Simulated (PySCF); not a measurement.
What settings do to a single point of [CeN(H2O)2]+

The sound run of [CeN(H2O)2]+ (singlet) uses PySCF 2.14.0, RKS TPSS, Ce lcecp-2-SVP with ECP46, N def2-SVP, O def2-SVP, H def2-SVP; non-relativistic Hamiltonian with scalar-relativistic core potentials where named; density fitting; no spin-orbit coupling, grid (50, 194), threshold 1e-8 Eh and 55 cycles, at the relaxed geometry:

```xyz
8

Ce    0.4117    0.0000   -0.7421
N     1.6345    0.0000    0.6046
O    -0.2417    2.2855   -0.1568
H     0.2328    2.6697    0.6094
H    -0.8693    2.9658   -0.4726
O    -0.2418   -2.2855   -0.1568
H     0.2326   -2.6697    0.6094
H    -0.8694   -2.9658   -0.4726
```

There Ce1 has a Mulliken charge of 0.86 e and the dipole about the centre of mass is 5.96 D. Each run below changes one thing and starts from free metal ions and neutral atoms unless it says otherwise; with 55 cycles, smearing, a level shift and second-order steps follow where DIIS fails, and their cycles count. Energy shifts count from the sound run. On f atoms grids over 110 angular points are at least (60, 302).

```json
{"change": "spin (2S) set to 8, limit 87 cycles", "outcome": "not converged", "cycles": "87", "energy shift (eV)": "–", "largest force component (eV/Å)": "–", "charge on Ce1 (e)": "–", "dipole about the centre of mass (D)": "–"}
```

Question: One further run converged with energy shift (eV) 0.90, largest force component (eV/Å) 5.48, charge on Ce1 (e) 0.79, dipole about the centre of mass (D) 5.62. Which change was it?
A. start from the bare core Hamiltonian, limit 98 cycles
B. all coordinates × 0.94
C. threshold 1e-06

Answer: B.

Question: And the other changes listed?

Answer: 
```csv
change,outcome,cycles,energy shift (eV),largest force component (eV/Å),charge on Ce1 (e),dipole about the centre of mass (D)
threshold 1e-06,converged,10,0.0000,0.01,0.86,5.96
"start from the bare core Hamiltonian, limit 98 cycles",converged,15,0.0000,0.01,0.86,5.96
```

Forces carry noise of the integration grid, about 0.01 to 0.03 eV/Å.

No frequency check is given that shows the relaxed geometry to be a minimum.

Timing: 6 timed runs behind this (inputs of 8 atoms; 1 unconverged or failed) lasted 5.6 s to 2.9 min of wall time each (median 19 s), on 2 threads of Arm Neoverse V2. The hosts were shared with other jobs.
